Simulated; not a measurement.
Isolated molecules relaxed with PBE0-D4/def2-TZVP; ΔE leaves out vibrations. CCSD(T)/CBS adds triple-zeta CCSD(T) − MP2 to the extrapolated MP2 energy (def2 sets, frozen cores). Functionals use def2-TZVPP. B3LYP here is the variant with VWN-RPA as its local correlation; programs differ in this. For Br, Se outer-core shells are correlated without core-valence functions, which leaves a few kJ/mol of doubt a bond. Scalar relativity is left out up to krypton. Each species was taken in one conformer, which may not be the lowest.

Reaction (redistribution): `CO[Si](C)(N)Br` + `C=C1C[Se]1` → `CO[SiH](N)Br` + `C/C=C1/C[Se]1`

| level | ΔE (kJ/mol) | difference from CCSD(T)/CBS |
| --- | --- | --- |
| PBE-D4 | 41.3 | -1.5 |
| r2SCAN-D4 | 44.9 | 2.1 |
| PBE0-D4 | 42.0 | -0.8 |
| B3LYP-D4 | 42.6 | -0.2 |
| ωB97X-V | 42.3 | -0.5 |
| ωB97M-V | 45.9 | 3.1 |
| B2PLYP | 40.2 | -2.6 |
| PBE | 38.8 | -4.0 |
| r2SCAN | 44.2 | 1.4 |
| PBE0 | 39.8 | -3.0 |
| B3LYP | 38.7 | -4.1 |
| HF/def2-TZVPP | 36.5 | -6.3 |
| MP2/def2-TZVPP | 42.0 | -0.8 |
| SCS-MP2/def2-TZVPP | 39.4 | -3.4 |
| CCSD/def2-TZVPP | 42.0 | -0.8 |
| CCSD(T)/def2-TZVPP | 42.2 | -0.6 |
| HF/def2-QZVPP | 36.0 | -6.8 |
| MP2/def2-QZVPP | 42.1 | -0.7 |
| SCS-MP2/def2-QZVPP | 39.7 | -3.1 |
| HF/CBS(def2) | 35.9 | -6.9 |
| MP2/CBS(def2) | 42.5 | -0.3 |
| CCSD/CBS(def2) | 42.5 | -0.3 |
| CCSD(T)/CBS | 42.8 | 0 |

Largest T1 diagnostic among the species: 0.011.

In def2-TZVPP, CCSD(T) changes the Hartree–Fock value by +5.7 kJ/mol (the triples alone add +0.3 kJ/mol) and MP2 changes it by +5.4 kJ/mol. The D4 term adds +3.9 kJ/mol with B3LYP and +2.2 kJ/mol with PBE0; it sums over pairs of atoms, weighted by their polarisabilities, and B3LYP, whose exchange is more repulsive, gets the larger term.

CCSD(T)/CBS has its own doubt, a few kJ/mol and more with outer-core shells, so smaller differences from it don't rank the levels.

Wall times of runs on species here (8 to 14 atoms): PBE-D4/def2-TZVPP single point (4 runs), 2.9 to 7 s each on 2 to 4 threads, plus one NVIDIA H100 GPU for one of the runs; B3LYP-D4/def2-TZVPP single point (4 runs), 6.5 to 11 s each on 2 to 4 threads, plus one NVIDIA H100 GPU for one of the runs; MP2/def2-QZVPP single point (4 runs), 4.8 to 40 s each on 2 to 4 threads, plus one NVIDIA H100 GPU for 2 of the runs; PBE0-D4/def2-TZVP vibrational analysis, 2.6 min on 2 threads. They ran on AMD EPYC 7R13 or Arm Neoverse V1. The hosts and some GPUs were shared, and the program was a development build.
